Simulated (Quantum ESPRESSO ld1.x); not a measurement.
Task: The americium ion Am65+, 30 electrons, occupied as [Ar] 3d10 4s2. All-electron calculation, scalar-relativistic Kohn-Sham, LDA (Slater exchange, VWN5 correlation), spin-polarised, spherical densities, point nucleus. Program: ld1.x of Quantum ESPRESSO 7.5. Some entries of the table are withheld. Estimate them.

orbital,occ.,eigenvalue (eV),r(max) (bohr)
1s,2,(1),0.0076
2s,2,-27881.2,0.046
2p,6,-23621.1,0.039
3s,2,(2),0.129
3p,6,(3),0.132
3d,10,-7840.33,0.107
4s,2,-4951.39,(4)

Result: 
(1) 1s eigenvalue (eV): -129759
(2) 3s eigenvalue (eV): -9956.22
(3) 3p eigenvalue (eV): -8767.39
(4) 4s r(max) (bohr): 0.271

Run time: the calculation behind this needed 0.93 s (wall time) on one thread (processor not recorded).
